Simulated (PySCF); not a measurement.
States of one metal complex from SC-NEVPT2 in the d shell, PySCF, above the ground state:

```csv
2S+1,degeneracy,energy / cm⁻¹,f (electric dipole)
3,1,0,–
3,2,9069,5.9e-08
3,1,9073,0
1,2,11329,–
3,2,14466,2.3e-03
3,1,14507,1.2e-03
1,1,19545,–
1,1,19955,–
1,2,19965,–
3,1,22283,1.6e-03
3,2,22309,3.3e-03
1,2,23551,–
```

Task: Which of these complexes, all computed at model or optimised geometries, gave the data?
A. [RhF6]- (d4, octahedral)
B. [V(NCSe)4]- (d2, tetrahedral)
C. TiI2 (d2, linear)
D. [NiCl6]4- (d8, octahedral)

Result: B. [V(NCSe)4]- (d2, tetrahedral) has 3A2, then 3E (from 3T2) at 9069, 3A1 (from 3T2) at 9073 cm⁻¹ (NEVPT2). The others: [NiCl6]4- (d8, octahedral) has 3A2g, then 3T2g at 4997, 3T1g at 8741 cm⁻¹ (NEVPT2); [RhF6]- (d4, octahedral) has 3T1g, then 1T2g at 7561, 1Eg at 8451 cm⁻¹ (NEVPT2); TiI2 (d2, linear) has 3Δg, then 3Φg at 3050, 3Πg at 3719 cm⁻¹ (NEVPT2).

The d shell alone is too small an active space for [RhF6]- (an active orbital has only 0.54 squared overlap with the free ion's shell): its levels, fitted parameters, g values and moments show what this model gives and aren't sound predictions.

On [V(NCSe)4]-: NEVPT2 on the d shell alone tends to put d–d bands too high for such charged or covalently bound ions.

Timing: 4 timed runs behind this (inputs of 3 to 13 atoms) needed 12 to 93 s of wall time each, on one thread of various Arm Neoverse and Intel Xeon processors. The hosts were shared with other jobs, which can slow a run.
